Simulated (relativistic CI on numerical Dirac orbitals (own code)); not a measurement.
# Electric-dipole transitions in Md⁷⁷⁺

Method of calculation: Dirac-Coulomb-Breit CI, separate exchange-only KLI orbitals for each configuration, a model potential for QED, unscaled Slater integrals (own radial code, finite nucleus).

Configurations in the expansion (outside the closed core [Ne]): 3s²3p⁶3d⁶, 3s²3p⁵3d⁷, 3s²3p⁴3d⁸, 3s3p⁶3d⁷, 3p⁶3d⁸, 3s3p⁵3d⁸, 3s²3p⁶3d⁵4s, 3s²3p⁶3d⁵4p, 3s²3p⁴3d⁷4s, 3s²3p⁶3d⁵4d, 3s²3p⁵3d⁶4s, 3s²3p⁶3d⁵4f, 3s²3p⁶3d⁴4s², 3s²3p⁶3d⁵5s, 3s3p⁶3d⁶4s, 3s²3p⁵3d⁵4s². Levels of other configurations are missing.

```tsv
λ vac (nm)	Lower	Upper	A (s⁻¹)	E lower (eV)	E upper (eV)
0.58118	3s²3p⁶3d⁶ ³H5 [20]	3s²3p⁵3d⁷ ³F°4 [167]	3.65e+13	609.65	2742.98
0.58123	3s²3p⁶3d⁶ ¹I6 [21]	3s²3p⁵3d⁷ ³G°5 [169]	5.38e+13	612.62	2745.75
0.58648	3s²3p⁶3d⁶ ³H6 [7]	3s²3p⁵3d⁷ ³G°5 [152]	5.21e+13	304.15	2418.19
0.58682	3s²3p⁶3d⁶ ³G5 [8]	3s²3p⁵3d⁷ ³G°5 [152]	2.32e+13	305.38	2418.19
0.58789	3s²3p⁶3d⁶ ⁵D4 [4]	3s²3p⁵3d⁷ ³F°4 [151]	2.54e+13	294.90	2403.86
0.58807	3s²3p⁶3d⁶ ⁵D3 [5]	3s²3p⁵3d⁷ ³F°4 [151]	2.11e+13	295.54	2403.86
0.58809	3s²3p⁶3d⁶ ¹G4 [12]	3s²3p⁵3d⁷ ³F°3 [156]	4.96e+13	341.94	2450.21
0.59083	3s²3p⁶3d⁶ ³G5 [8]	3s²3p⁵3d⁷ ³F°4 [151]	2.08e+13	305.38	2403.86
0.59346	3s²3p⁶3d⁶ ¹I6 [21]	3s²3p⁵3d⁷ ³I°6 [164]	2.92e+13	612.62	2701.78
0.62556	3s²3p⁵3d⁷ ⁵G°6 [30]	3s3p⁶3d⁷ ⁵F5 [174]	5.34e+13	787.96	2769.93
1.4155	3s²3p⁶3d⁶ ³F4 [1]	3s²3p⁵3d⁷ ³D°3 [39]	7.49e+12	0.00	875.93
1.4167	3s²3p⁶3d⁶ ⁵D4 [4]	3s²3p⁵3d⁷ ³G°3 [66]	3.89e+12	294.90	1170.04
1.4193	3s²3p⁶3d⁶ ³G5 [8]	3s²3p⁵3d⁷ ³F°4 [70]	6.57e+12	305.38	1178.96
1.4194	3s²3p⁶3d⁶ ³H6 [7]	3s²3p⁵3d⁷ ³G°5 [69]	6.63e+12	304.15	1177.62
1.4436	3s²3p⁶3d⁶ ¹I6 [21]	3s²3p⁵3d⁷ ¹H°5 [95]	6.16e+12	612.62	1471.47
1.4480	3s²3p⁶3d⁶ ³F4 [1]	3s²3p⁵3d⁷ ³F°4 [37]	6.06e+12	0.00	856.26
1.4753	3s²3p⁶3d⁶ ⁵D3 [5]	3s²3p⁵3d⁷ ³D°3 [57]	3.75e+12	295.54	1135.96
1.4815	3s²3p⁶3d⁶ ³H6 [7]	3s²3p⁵3d⁷ ³H°6 [61]	3.73e+12	304.15	1141.01
1.4840	3s²3p⁶3d⁶ ⁵D4 [4]	3s²3p⁵3d⁷ ³F°4 [55]	2.44e+12	294.90	1130.36
1.4854	3s²3p⁶3d⁶ ³P2 [2]	3s²3p⁵3d⁷ ³P°2 [36]	3.31e+12	13.41	848.07
```

Terms are leading LS components. Brackets give the number of a level in order of energy, since labels repeat. The list gives strong lines, with weight on those to low levels, without lines whose two gauges differ by over a factor of 2.5, among the lowest 200 of 2758 levels, so that lines to higher ones, which can be the strongest, are missing. Levels whose partners in the same complex of configurations lie outside the list can be far off, and so can their lines. Rates are taken at the computed energies, electric ones in the length gauge.

At this charge energies of transitions that change n are usually good to better than 1 %, and those within a shell (Δn = 0) to a few per cent.

LS names give the leading component of a level, which can be under half, so a name can repeat, a term be missing and a line seem to break the LS rules.

The run behind this took 1.1 s on one thread (processor not recorded).
